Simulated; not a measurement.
Reactions of CH$_{6}$BFSSi (`C[SiH](F)BS`).

Isolated molecules relaxed with PBE0-D4/def2-TZVP; ΔE leaves out vibrations. CCSD(T)/CBS is the MP2 limit (def2-TZVPP, def2-QZVPP) plus CCSD(T) − MP2 in def2-TZVPP, frozen cores. This one scheme is used for every species, atoms too. DFT in def2-TZVPP. Open shells (•) are unrestricted, without spin–orbit coupling. Spin–orbit coupling would lower the free atoms: a little for B, C, F, S, Si. Each species was taken in one conformer, which may not be the lowest.

```tsv
reaction	ωB97X-V (kJ/mol)	ωB97M-V (kJ/mol)
`C[SiH](F)BS` + `CC(C)(C)C[SiH3]` → `C[SiH](F)B[SiH3]` + `CC(C)(C)CS`	150	157
`C[SiH](F)BS` → B• + C• + F• + 6 H• + S• + Si•	3980	3977
`C[SiH](F)BS` → `FC[SiH2]BS`	241	246
`C[SiH](F)BS` + `B[SiH2][SiH2][SiH3]` → `B[SiH2][SiH](C)F` + `[SiH3][SiH2]BS`	1	1
`C[SiH](F)BS` + H–F → `FBS` + `C[SiH2]F`	-149	-151
`C[SiH](F)BS` + `[SiH3]Cl` → `C[SiH](F)[SiH2]Cl` + `BS`	-11	-9
`C[SiH](F)BS` + `O[SiH2]O` → `C[SiH](F)O[SiH2]O` + `BS`	-153	-157
`C[SiH](F)BS` + NH₃ → `NBS` + `C[SiH2]F`	-131	-134
`C[SiH](F)BS` + `FC(F)Cl` → `C[Si@H](F)[C@@H](F)Cl` + `FBS`	-174	-181
```

Q: Give the CCSD(T)/CBS values in the same order. (Estimate.)

A: the program gave: 154, 3959, 252, 2, -139, -8, -153, -126, -181 kJ/mol.

Largest T1 diagnostic: 0.016, for `[SiH3][SiH2]BS`.

Wall times of runs on species here: PBE0-D4/def2-TZVP vibrational analysis (14 runs), 1.2 s to 2.8 min each. They ran on 2 to 4 threads of various AMD EPYC, Arm Neoverse and Intel Xeon processors (where recorded). Some shared hosts; development build.
